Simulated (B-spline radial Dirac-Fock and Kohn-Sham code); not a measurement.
Binding energies of At⁶⁷⁺

System: astatine as At⁶⁷⁺, configuration [Ne] 3s2 3p6; nuclear rms radius 5.5391 fm (A = 210).

Method: relaxed Dirac-Fock hole states (ΔSCF) with Breit and QED corrections and a finite nucleus. Computed with a B-spline atomic structure program. The model has no electron correlation. Energies are counted from the vacuum level.

All terms are in eV, carry their sign (relaxation lowers the binding energy) and add up to the binding energy; ⟨r⟩ is the mean radius of the orbital in the initial state.

| subshell | −ε (Koopmans) | relaxation | Gaunt | retardation | self-energy | vacuum polarisation | binding energy | ⟨r⟩ (bohr) |
| --- | --- | --- | --- | --- | --- | --- | --- | --- |
| K (1s) | 101879.2 | -38.40 | -407.48 | 39.14 | -249.88 | 55.91 | 101278.5 | 0.015 |
| L1 (2s) | 22951.2 | -8.74 | -47.64 | 3.43 | -39.64 | 8.42 | 22867.0 | 0.063 |
| L2 (2p1/2) | 22291.2 | -11.82 | -76.73 | 6.57 | -2.32 | 0.73 | 22207.6 | 0.052 |
| L3 (2p3/2) | 19643.4 | -9.13 | -49.27 | 10.66 | -3.67 | -0.25 | 19591.8 | 0.060 |
| M1 (3s) | 9006.8 | -1.11 | -11.62 | 1.15 | -10.60 | 2.21 | 8986.8 | 0.155 |
| M2 (3p1/2) | 8737.2 | -1.42 | -19.02 | 1.95 | -1.01 | 0.23 | 8718.0 | 0.146 |
| M3 (3p3/2) | 8043.5 | -1.09 | -12.53 | 3.22 | -1.24 | -0.07 | 8031.8 | 0.159 |

For the deepest level, K (1s), the Breit terms make up -0.364 % of the binding energy, QED -0.192 % and orbital relaxation -0.038 %.

Going to the tabulated ground configuration of the next ion removes an electron from M3 (3p3/2), computed at 8031.8 eV. NIST lists 8030 ± 40 eV as the ionisation energy of this species (theoretical), -1.80 eV from the computed value, within the stated uncertainty.
